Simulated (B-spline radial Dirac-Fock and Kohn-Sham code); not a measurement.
ΔSCF core binding energies without Breit or QED terms, calculated with a B-spline atomic structure program.

A sound run for the Rf atom in the configuration [Rn] 5f14 6d2 7s2 (predicted ground configuration): The ground state converged in 12 iterations, with total energy -38692.68630 Ha, virial ratio 1.75450 and highest orbital energy -5.12 eV. ΔSCF binding energies: K (1s) 157948.7 eV, L3 (2p3/2) 22964.5 eV, M5 (3d5/2) 5029.9 eV.

A second run, with one unsound setting: The ground state converged in 12 iterations, with total energy -26744.79445 Ha, virial ratio 1.66483 and highest orbital energy -2.48 eV. ΔSCF binding energies: K (1s) 101033.3 eV, L3 (2p3/2) 18659.7 eV, M5 (3d5/2) 6754.9 eV.

```
iter   energy (Ha)        error
   1   -26082.96327996  2.47e+01
   2   -26673.19549027  8.99e+00
   3   -26736.02863132  3.65e+00
   4   -26743.45592720  1.65e+00
   5   -26744.66618217  2.92e-01
   6   -26744.79205539  1.20e-02
   7   -26744.79417071  3.17e-03
   8   -26744.79444204  4.27e-04
   9   -26744.79445334  7.27e-05
  12   -26744.79445387  2.76e-07
```

Task: Which fault fits the second run best?
A. functional not served
B. speed of light below Z
C. overfilled shell
D. mesh too coarse

Result: D. The input had h = 2.0: h is too large to resolve the orbitals.
